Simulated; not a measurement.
The numbers below are computed, except where a source is named.
Al3+, 10 electrons, occupied as [He] 2s2 2p5.5 3s0.5 (fractional occupations, a model configuration).

Level of theory: Dirac Kohn-Sham, PBEsol, spin-unpolarised, spherical densities, finite nucleus; open shells are shared between the two j in proportion to 2j + 1; Fermi nuclear charge, rms radius 3.061 fm (a radial shooting solver on a logarithmic mesh with Libxc functionals).

Energy parts (eV):
total: -6500.145
kinetic: 6514.742
electron-nucleus: -15140.382
Hartree: 2582.768
exchange-correlation: -457.273

Orbitals (lengths in bohr, moments of r in powers of bohr):
orbital     occ.  eigenvalue (eV)     <r>  small-component weight
1s1/2          2        -1556.562  0.1203                2.11e-03
2s1/2          2        -151.1662  0.6151                2.97e-04
2p1/2    1.83333        -113.5387  0.5819                2.77e-04
2p3/2    3.66667        -113.0727  0.5839                2.75e-04
3s1/2        0.5         -35.3333   1.992                5.35e-05

The highest occupied level is 3s1/2 at -35.333 eV. The electron density at the nucleus is 1497 e/bohr^3. Summed over all electrons, <r^2> = 5.564 bohr^2, which gives a Langevin (diamagnetic) susceptibility term of -4.41 x 10^-6 cm^3/mol. The density falls to 0.001 e/bohr^3 at r = 2.88 bohr.

The calculation behind this took 0.07 s on one thread (processor not recorded).
